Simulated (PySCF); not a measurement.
Pu: ionisation energy

Pu [Rn] 5f6 7s2 (7F) → Pu⁺ [Rn] 5f6 7s1 (8F), as a difference of total energies. Calculation: PySCF 2.14, in cc-pVTZ-X2C; scalar relativity by spin-free X2C-1e. Correlated levels: valence: [Xe] 4f14 5d10 frozen; valence and next inner shell: [Kr] 4d10 4f14 frozen. The calculations carry no spin-orbit coupling.

```json
{"method": "UHF", "ionisation energy (eV)": "4.734"}
{"method": "LDA", "ionisation energy (eV)": "6.047"}
{"method": "PBE", "ionisation energy (eV)": "5.763"}
{"method": "r2SCAN", "ionisation energy (eV)": "5.414"}
{"method": "SCS-MP2 (valence)", "ionisation energy (eV)": "5.940"}
{"method": "MP2 (valence and next inner shell)", "ionisation energy (eV)": "5.899"}
{"method": "SCS-MP2 (valence and next inner shell)", "ionisation energy (eV)": "5.961"}
```

Problem. Estimate what PBE0 gives.

Solution. 5.647 eV, closest to PBE among the rows shown.

Problem. Estimate what MP2 (valence) gives.

Solution. 5.847 eV, closest to MP2 (valence and next inner shell) among the rows shown.

A first-order spin-orbit estimate (lowest level to lowest level, LS coupling) adds 0.021 eV.

For comparison: 6.026 eV (measured; NIST Atomic Spectra Database, ionization energies).
